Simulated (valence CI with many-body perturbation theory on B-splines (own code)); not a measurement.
**Forbidden lines of Cn CVI**

Computed by relativistic CI+MBPT: five valence electrons over a frozen Dirac-Fock core [He], radial functions for each j: 11 s, 11 p, 10 d, 8 f, 5 g, 2 h, with the one-electron correlation potential Σ1, the two-electron term Σ2, the three-electron term Σ3, Breit, model QED; selected CI, second order for the rest, scaled by the run's own slope (own B-spline code, finite nucleus).

The last digits are not significant, and no measured levels were compared; by estimate large intervals hold to a few tenths of a per cent, small ones and those within an open d or f shell to about a per cent. Among the levels kept, up to 5000 cm⁻¹ of a level comes from second order outside the variational space, and about a tenth of that is noise between levels of different J, which matters for small intervals. The start configuration was taken from a lighter ion of the sequence.

Lines 1 to 50 of 101 in falling wavelength, among levels below 37356 eV, chosen from the decays that carry over 1 % of a level's rate. Wavelengths and rates use the calculated energies. Electric multipoles are in the length gauge with retardation, E1 and E2 with the static RPA response of the core. M1 uses the relativistic operator with retardation. Weak lines are less certain than strong ones. Lines between different terms over intervals too small for the method are left out, as are lines whose strength nearly cancels. The highest levels of a list are the least certain.

Levels are named by their leading jj configuration (3d3/2^4 stands for four electrons in 3d with j = 3/2), which in mixed levels can hold well under half, so a name can repeat and another be missing. Letters in brackets count levels of one name in rising energy.

```csv
λ vac (nm),Upper,Lower,Type,A (s⁻¹),Branch %
0.2907,(2s 2p1/2^2 2p3/2 3d5/2) J=9/2,(2s 2p1/2^2 2p3/2 3s) J=5/2,E2,1.17e+11,2.6
0.2900,(2s^2 2p1/2 2p3/2 3d5/2) J=9/2,(2s^2 2p1/2 2p3/2 3s) J=5/2,E2,1.18e+11,1.2
0.2303,(2s^2 2p1/2^2 6h11/2) J=11/2,(2s^2 2p1/2^2 4f7/2) J=7/2,E2,4.18e+12,2.0
0.2257,(2s^2 2p1/2^2 6h9/2) J=9/2,(2s^2 2p1/2^2 4f5/2) J=5/2,E2,4.05e+12,1.9
0.1114,(2s^2 2p1/2 2p3/2^2) J=3/2,(2s^2 2p1/2^2 2p3/2) J=3/2,M1,1.04e+13,98.8
0.1114,(2s^2 2p1/2 2p3/2^2) J=3/2,(2s^2 2p1/2^2 2p3/2) J=3/2,E2,1.29e+11,1.2
0.1113,(2s^2 2p1/2 2p3/2^2) J=5/2,(2s^2 2p1/2^2 2p3/2) J=3/2,M1,1.72e+12,79.5
0.1113,(2s^2 2p1/2 2p3/2^2) J=5/2,(2s^2 2p1/2^2 2p3/2) J=3/2,E2,4.44e+11,20.5
0.1110,(2s^2 2p1/2 2p3/2 3p3/2) J=5/2 [a],(2s^2 2p1/2^2 3p3/2) J=3/2,M1,6.47e+12,3.6
0.1110,(2s^2 2p1/2^2 5g9/2) J=9/2,(2s^2 2p1/2^2 3d5/2) J=5/2,E2,1.51e+13,2.7
0.1109,(2s^2 2p1/2 2p3/2 3p3/2) J=1/2 [a],(2s^2 2p1/2^2 3p3/2) J=3/2,M1,4.78e+12,2.7
0.1109,(2s^2 2p1/2 2p3/2 3p1/2) J=1/2,(2s^2 2p1/2^2 3p1/2) J=1/2,M1,7.04e+12,24.4
0.1109,(2s^2 2p1/2 2p3/2 3p3/2) J=3/2 [a],(2s^2 2p1/2^2 3p3/2) J=3/2,M1,2.44e+12,1.4
0.1109,(2s^2 2p1/2 2p3/2 3p1/2) J=3/2 [a],(2s^2 2p1/2^2 3p1/2) J=1/2,M1,4.84e+12,15.7
0.1109,(2s^2 2p1/2 2p3/2 3d5/2) J=7/2 [a],(2s^2 2p1/2^2 3d5/2) J=5/2,M1,6.25e+12,9.3
0.1108,(2s^2 2p1/2 2p3/2 3d5/2) J=9/2,(2s^2 2p1/2^2 3d5/2) J=5/2,E2,6.73e+11,7.1
0.1106,(2s^2 2p3/2^3) J=3/2,(2s^2 2p1/2 2p3/2^2) J=1/2,M1,2.64e+12,8.4
0.1104,(2s^2 2p1/2 2p3/2 3p3/2) J=3/2 [b],(2s^2 2p1/2^2 3p3/2) J=3/2,M1,4.64e+12,2.6
0.1101,(2s^2 2p1/2 2p3/2^2) J=1/2,(2s^2 2p1/2^2 2p3/2) J=3/2,M1,5.34e+12,94.1
0.1101,(2s^2 2p1/2 2p3/2^2) J=1/2,(2s^2 2p1/2^2 2p3/2) J=3/2,E2,3.34e+11,5.9
0.1099,(2s^2 2p1/2 2p3/2 3p3/2) J=1/2 [b],(2s^2 2p1/2^2 3p3/2) J=3/2,M1,2.32e+12,1.1
0.1095,(2s^2 2p3/2^3) J=3/2,(2s^2 2p1/2 2p3/2^2) J=5/2,M1,2.72e+12,8.6
0.1095,(2s^2 2p3/2^3) J=3/2,(2s^2 2p1/2 2p3/2^2) J=5/2,E2,7.16e+11,2.3
0.1094,(2s^2 2p3/2^3) J=3/2,(2s^2 2p1/2 2p3/2^2) J=3/2,M1,1.08e+13,34.1
0.1064,(2s^2 2p1/2^2 4f5/2) J=5/2,(2s^2 2p1/2^2 3p1/2) J=1/2,E2,2.11e+13,1.1
0.1058,(2s 2p1/2^2 2p3/2 3d5/2) J=9/2,(2s^2 2p1/2^2 3d5/2) J=5/2,M2,6.86e+10,1.5
0.1051,(2s^2 2p1/2^2 5g7/2) J=7/2,(2s^2 2p1/2^2 3d3/2) J=3/2,E2,1.47e+13,2.6
0.09503,(2s^2 2p1/2^2 6g9/2) J=9/2,(2s^2 2p1/2^2 3d5/2) J=5/2,E2,1.14e+13,3.5
0.09061,(2s^2 2p1/2^2 6g7/2) J=7/2,(2s^2 2p1/2^2 3d3/2) J=3/2,E2,1.09e+13,3.2
0.06489,(2s^2 2p1/2 2p3/2 3p1/2) J=1/2,(2s^2 2p1/2 2p3/2^2) J=1/2,M1,1.70e+12,5.9
0.06489,(2s^2 2p1/2 2p3/2 3p1/2) J=3/2 [a],(2s^2 2p1/2 2p3/2^2) J=1/2,E2,2.29e+12,7.4
0.06489,(2s^2 2p1/2 2p3/2 3p1/2) J=3/2 [a],(2s^2 2p1/2 2p3/2^2) J=1/2,M1,9.71e+11,3.1
0.06487,(2s^2 2p1/2 2p3/2 3p1/2) J=5/2,(2s^2 2p1/2 2p3/2^2) J=1/2,E2,5.36e+12,18.5
0.06462,(2s^2 2p1/2^2 3p1/2) J=1/2,(2s^2 2p1/2^2 2p3/2) J=3/2,E2,2.75e+13,84.2
0.06462,(2s^2 2p1/2^2 3p1/2) J=1/2,(2s^2 2p1/2^2 2p3/2) J=3/2,M1,5.09e+12,15.6
0.06450,(2s^2 2p1/2 2p3/2 3p1/2) J=1/2,(2s^2 2p1/2 2p3/2^2) J=5/2,E2,5.55e+12,19.3
0.06450,(2s^2 2p1/2 2p3/2 3p1/2) J=3/2 [a],(2s^2 2p1/2 2p3/2^2) J=5/2,M1,3.31e+12,10.7
0.06450,(2s^2 2p1/2 2p3/2 3p1/2) J=3/2 [a],(2s^2 2p1/2 2p3/2^2) J=5/2,E2,6.06e+11,2.0
0.06448,(2s^2 2p1/2 2p3/2 3p1/2) J=5/2,(2s^2 2p1/2 2p3/2^2) J=5/2,E2,1.55e+13,53.3
0.06448,(2s^2 2p1/2 2p3/2 3p1/2) J=5/2,(2s^2 2p1/2 2p3/2^2) J=5/2,M1,2.42e+12,8.3
0.06446,(2s^2 2p1/2 2p3/2 3p1/2) J=1/2,(2s^2 2p1/2 2p3/2^2) J=3/2,E2,8.34e+12,28.9
0.06446,(2s^2 2p1/2 2p3/2 3p1/2) J=1/2,(2s^2 2p1/2 2p3/2^2) J=3/2,M1,4.33e+12,15.0
0.06446,(2s^2 2p1/2 2p3/2 3p1/2) J=3/2 [a],(2s^2 2p1/2 2p3/2^2) J=3/2,E2,1.56e+13,50.5
0.06445,(2s^2 2p1/2 2p3/2 3p1/2) J=5/2,(2s^2 2p1/2 2p3/2^2) J=3/2,E2,3.87e+12,13.3
0.06441,(2s^2 2p1/2 2p3/2 3p1/2) J=3/2 [b],(2s^2 2p1/2 2p3/2^2) J=1/2,E2,2.17e+12,1.7
0.06419,(2s^2 2p1/2^2 4p3/2) J=3/2,(2s^2 2p1/2 2p3/2^2) J=5/2,E2,5.18e+12,2.8
0.06402,(2s^2 2p1/2 2p3/2 3p1/2) J=3/2 [b],(2s^2 2p1/2 2p3/2^2) J=5/2,E2,9.74e+12,7.7
0.06399,(2s^2 2p1/2 2p3/2 3p1/2) J=3/2 [b],(2s^2 2p1/2 2p3/2^2) J=3/2,E2,1.71e+12,1.4
0.06399,(2s^2 2p1/2 2p3/2 3p1/2) J=3/2 [b],(2s^2 2p1/2 2p3/2^2) J=3/2,M1,1.64e+12,1.3
0.05522,(2s^2 2p1/2 2p3/2 3p3/2) J=3/2 [b],(2s^2 2p1/2 2p3/2^2) J=1/2,E2,7.01e+12,4.0
```

Time and hardware: the calculation behind this needed 44 s of wall time on one thread of AMD EPYC 9R45 (Zen 5). The host was shared with other jobs, which can slow a run.
